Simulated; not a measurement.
Isoelectronic series with 41 electrons, each ion in its NIST ground configuration. Method: Dirac Kohn-Sham, PBE, spin-unpolarised, spherical densities, finite nucleus; open shells are shared between the two j in proportion to 2j + 1; Fermi nuclear charge, rms radius of each element as measured or else 0.836 A^(1/3) + 0.57 fm; computed with a radial shooting solver on a logarithmic mesh with Libxc functionals. Total energies (hartree) and orbital eigenvalues (eV):

Nb: configuration [Kr] 4d4 5s1; E (hartree) -3820.06212; 4d5/2 -2.9801; 4d3/2 -3.1349
In8+: configuration [Kr] 4d5; E (hartree) -5863.84186; 4d5/2 -143.9398; 4d3/2 -145.1530
La16+: configuration [Kr] 4d5; E (hartree) -8403.4775; 4d5/2 -413.0519; 4d3/2 -416.8163
Tb24+: configuration [Kr] 4d5; E (hartree) -11463.2509; 4d5/2 -795.7054; 4d3/2 -804.3868
Ta32+: configuration [Kr] 4d5; E (hartree) -15077.3633; 4d5/2 -1289.670; 4d3/2 -1306.751
Tl40+: configuration [Kr] 4d5; E (hartree) -19292.1949; 4d5/2 -1894.410; 4d3/2 -1924.738
Ac48+: configuration [Kr] 4d5; E (hartree) -24170.3849; 4d5/2 -2610.008; 4d3/2 -2660.065
Bk56+: configuration [Kr] 4d5; E (hartree) -29799.5128; 4d5/2 -3436.835; 4d3/2 -3515.038
Db64+: configuration [Kr] 4d5; E (hartree) -36304.8139; 4d5/2 -4375.401; 4d3/2 -4492.426

Run times: 9 timed runs behind this took 0.08 to 0.1 s of wall time each (median 0.09 s), on one thread (processor not recorded).
